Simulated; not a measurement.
The numbers below are computed, except where a source is named.
All-electron atom: Ar II in [Ne] 3s2 3p5 (the NIST ground configuration). Level of theory: Dirac Kohn-Sham, PBE, spin-unpolarised, spherical densities, finite nucleus; open shells fill j = l - 1/2 first; Fermi nuclear charge, rms radius 3.4274 fm (a radial shooting solver on a logarithmic mesh with Libxc functionals).

Unscreened Slater integrals over Kohn-Sham orbitals (hartree). Large and small components are both included.

| integral | value |
|---|---|
| F0(3p3/2,3p3/2) | 0.58219 |
| F2(3p3/2,3p3/2) | 0.29131 |
| F0(3p3/2,3p1/2) | 0.58368 |
| G2(3p3/2,3p1/2) | 0.29199 |
| F0(3p3/2,3s1/2) | 0.61728 |
| G1(3p3/2,3s1/2) | 0.40746 |
| F0(3p3/2,2p3/2) | 0.79749 |
| F2(3p3/2,2p3/2) | 0.13693 |
| G0(3p3/2,2p3/2) | 0.053840 |
| G2(3p3/2,2p3/2) | 0.054318 |
| F0(3p1/2,3p1/2) | 0.58519 |
| F0(3p1/2,3s1/2) | 0.61905 |
| G1(3p1/2,3s1/2) | 0.40906 |
| F0(3p1/2,2p3/2) | 0.80127 |
| G2(3p1/2,2p3/2) | 0.054456 |
| F0(3s1/2,3s1/2) | 0.65912 |
| F0(3s1/2,2p3/2) | 0.87859 |
| G1(3s1/2,2p3/2) | 0.065908 |
| F0(2p3/2,2p3/2) | 2.4291 |
| F2(2p3/2,2p3/2) | 1.1305 |

Run time: the run behind this took 0.07 s of wall time on one thread (processor not recorded).
